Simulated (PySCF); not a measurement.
Numbering as in the mapped SMILES `[F:1][CH:2]([F:3])[c:4]1[cH:5][cH:6][cH:7][cH:8][cH:9]1`. Hydrogens are named by the atom that carries them.

A single conformation, no solvent model, relativity neglected, rapidly exchanging positions averaged. Geometry from PBE0-D3(BJ)/def2-SVP; NMR shieldings at CAM-B3LYP/pcSseg-1/GIAO; PySCF 2.14.0 with density-fitted response routines.

References, each an isolated molecule treated in the same way: ¹³C (182.45 ppm) and ¹H (31.33 ppm) vs TMS; CFCl3 for ¹⁹F (189.10 ppm).

```tsv
atoms	nucleus	count	δ (ppm)
C5/C9	¹³C	2	136.0
H(C5)/H(C9)	¹H	2	?
C6/C8	¹³C	2	137.7
H(C6)/H(C8)	¹H	2	7.57
H(C2)	¹H	1	6.40
H(C7)	¹H	1	7.57
C2	¹³C	1	120.8
F1/F3	¹⁹F	2	?
C4	¹³C	1	?
C7	¹³C	1	140.3
```

Complete the table.

Results:


- C4: 145.9 ppm, substituted aromatic carbon
- H(C5)/H(C9): 7.69 ppm, hydrogen on an aromatic CH; aromatic region
- F1/F3: -105.8 ppm, fluorine of a CF2 group

Shifts are as computed, not scaled to solution data. Of 1211 compounds with measured shifts, 218 miss one by over three times the rms of a fit or turn the order of signals round; such compounds aren't used in these exercises. Unscaled 19F shifts against computed CFCl3 carry errors that often reach 10 to 50 ppm.

Timing: the CAM-B3LYP/pcSseg-1 NMR shielding run behind this (15 atoms in its input) took 30 s of wall time on one thread (processor not recorded).
